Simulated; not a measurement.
Ideal-gas functions of CH$_{5}$ClOSi (`OC[SiH2]Cl`) at 400 K and 1 bar, from a frequency run at PBE0-D4/def2-TZVP.

Molar mass 96.59 g/mol, point group C1 (symmetry number 1), electronic degeneracy 1, moments of inertia 71.241, 181.746, 234.415 u Å². Harmonic wavenumbers (cm⁻¹, unscaled): 91, 163, 283, 367, 522, 549, 649, 685, 799, 879, 944, 1078, 1165, 1291, 1389, 1457, 2234, 2253, 3002, 3082, 3831.

Use S(trans) = R[1.5 ln M + 2.5 ln T − 1.1517]; rotational temperatures θ = 24.2544 K / I; S(rot) = R[ln(√π/σ · √(T³/θAθBθC)) + 1.5]; for each mode x = 1.438777 ν̃/T, S = R[x/(eˣ − 1) − ln(1 − e⁻ˣ)] and H = RT x/(eˣ − 1); 1 cm⁻¹ = 0.0119627 kJ/mol; R = 8.31446 J/(mol·K).

By hand: the entropy, in J/(mol·K).

Translation 172.0. Rotation: θ = 0.3405, 0.1335, 0.1035 K, giving 114.2. Vibration, mode by mode: 17.64, 12.87, 8.52, 6.58, 4.20, 3.89, 2.93, 2.65, 1.91, 1.52, 1.26, 0.86, 0.66, 0.46, 0.34, 0.28, 0.02, 0.02, 0.00, 0.00, 0.00, in all 66.6. Electronic 0.0. Sum 352.8 J/(mol·K).

By hand: H − E and G − E in kJ/mol, counted from the electronic energy.

Zero-point energy ½ × 26713 × 0.0119627 = 159.8; thermal vibration 14.8; translation, rotation and pV give 4 RT = 13.3. H − E = 187.9 kJ/mol, and G − E = 187.9 − 400 × 352.8/1000 = 46.8 kJ/mol.

Vibration gives 19 % of the entropy, 17.6 J/(mol·K) of it from the mode under 150 cm⁻¹: soft modes count most, and the harmonic formula is weakest for them. The sum counts one conformer and one mirror image; others add a mixing term.

Wall times of runs on this molecule (9 atoms): PBE0-D4/def2-TZVP relaxation, 33 s; PBE0-D4/def2-TZVP vibrational analysis, 2.5 min. They ran on 2 threads of Arm Neoverse V1. The hosts were shared, so the times are rough. The program was a development build.
